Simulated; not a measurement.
Born–Oppenheimer molecular dynamics of C3H10FNSi (16 atoms, charge 0, multiplicity 1). It starts from a relaxed structure.

Theory: RKS BLYP-D4/6-31G.

```
ensemble        : NVT, Langevin thermostat
time step       : 0.5 fs
steps asked     : 100
set temperature : 1000 K
friction        : 0.005 /fs
seed            : 465454
```

First frame:

```xyz
16
Properties=species:S:1:pos:R:3
C 0.013 -1.085 1.277
C 0.624 -0.186 0.171
C 1.428 -0.985 -0.852
F 0.488 -1.769 -1.681
Si -0.769 0.846 -0.730
N -1.412 2.135 0.316
H 0.800 -1.592 1.865
H -0.626 -1.860 0.823
H -0.603 -0.491 1.973
H 1.312 0.552 0.632
H 1.992 -0.335 -1.541
H 2.108 -1.720 -0.386
H -0.160 1.403 -2.006
H -1.959 -0.024 -1.044
H -2.375 2.133 0.636
H -0.883 2.957 0.592
```

Question: How far do the bonds stretch over the last three quarters of this one trajectory? (Pairs bonded in most of those frames.)

Answer: 
```json
{"bond": "C1–C2", "mean (Å)": "1.567", "spread (Å)": "0.034", "shortest": "1.51", "longest": "1.62"}
{"bond": "C1–H7", "mean (Å)": "1.115", "spread (Å)": "0.052", "shortest": "1.04", "longest": "1.20"}
{"bond": "C1–H8", "mean (Å)": "1.123", "spread (Å)": "0.054", "shortest": "1.03", "longest": "1.20"}
{"bond": "C1–H9", "mean (Å)": "1.107", "spread (Å)": "0.023", "shortest": "1.06", "longest": "1.15"}
{"bond": "C2–C3", "mean (Å)": "1.531", "spread (Å)": "0.057", "shortest": "1.45", "longest": "1.62"}
{"bond": "C2–Si5", "mean (Å)": "1.998", "spread (Å)": "0.028", "shortest": "1.97", "longest": "2.05"}
{"bond": "C2–H10", "mean (Å)": "1.113", "spread (Å)": "0.024", "shortest": "1.06", "longest": "1.16"}
{"bond": "C3–F4", "mean (Å)": "1.485", "spread (Å)": "0.025", "shortest": "1.44", "longest": "1.52"}
{"bond": "C3–H11", "mean (Å)": "1.113", "spread (Å)": "0.049", "shortest": "1.03", "longest": "1.18"}
{"bond": "C3–H12", "mean (Å)": "1.104", "spread (Å)": "0.028", "shortest": "1.05", "longest": "1.15"}
{"bond": "Si5–N6", "mean (Å)": "1.792", "spread (Å)": "0.047", "shortest": "1.72", "longest": "1.88"}
{"bond": "Si5–H13", "mean (Å)": "1.519", "spread (Å)": "0.048", "shortest": "1.44", "longest": "1.59"}
{"bond": "Si5–H14", "mean (Å)": "1.531", "spread (Å)": "0.067", "shortest": "1.42", "longest": "1.64"}
{"bond": "N6–H15", "mean (Å)": "1.019", "spread (Å)": "0.017", "shortest": "0.99", "longest": "1.05"}
{"bond": "N6–H16", "mean (Å)": "1.022", "spread (Å)": "0.009", "shortest": "1.01", "longest": "1.04"}
```

Mean temperature of the second half: 512 K. The mean temperature of the second half is 49 % below the set value. A run of 0.05 ps of so small a system gives no equilibrium averages. Limits of this set-up: no polarisation functions.

The run took 11 min on 1 thread of Arm Neoverse N1 (shared host), peak memory 0.13 GiB.
